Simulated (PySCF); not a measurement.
Delta-SCF ions had no search for a lower state. Excitations are Tamm–Dancoff values on a coarser integration grid. The basis has no diffuse functions, so Rydberg states are missing or too high.

Cartesian coordinates (Å):
```xyz
13

C     -2.2479    -0.4588     0.0558
N     -0.8138    -0.4775    -0.1482
Si     0.2763     0.4580     0.7986
Si     2.4082     0.2990    -0.1542
H     -2.5667     0.5578     0.2992
H     -2.7736    -0.7508    -0.8576
H     -2.5866    -1.1143     0.8690
H     -0.4758    -1.3516    -0.5187
H     -0.2108     1.8666     0.7912
H      0.3650     0.0629     2.2422
H      3.4210     0.9342     0.7325
H      2.7827    -1.1326    -0.3349
H      2.4566     0.9610    -1.4856
```
Charge 0, multiplicity 1.

### Question
Estimate the S1 excitation (TDA), dipole moment, S1 oscillator strength, vertical ionisation energy (Delta-SCF), HOMO–LUMO gap, HOMO, total energy and S1–T1 gap (TDA) that PySCF 2.14.0 with PBE0-D4/def2-TZVP returns for this input.

### Answer

```json
{
  "S1 excitation (TDA)": "5.44 eV",
  "dipole_moment": "1.36 D",
  "S1 oscillator strength": "0.002",
  "vertical ionisation energy (Delta-SCF)": "8.82 eV",
  "HOMO–LUMO gap": "6.81 eV",
  "HOMO": "-6.83 eV",
  "total_energy": "-18421.01 eV",
  "S1–T1 gap (TDA)": "0.33 eV"
}
```
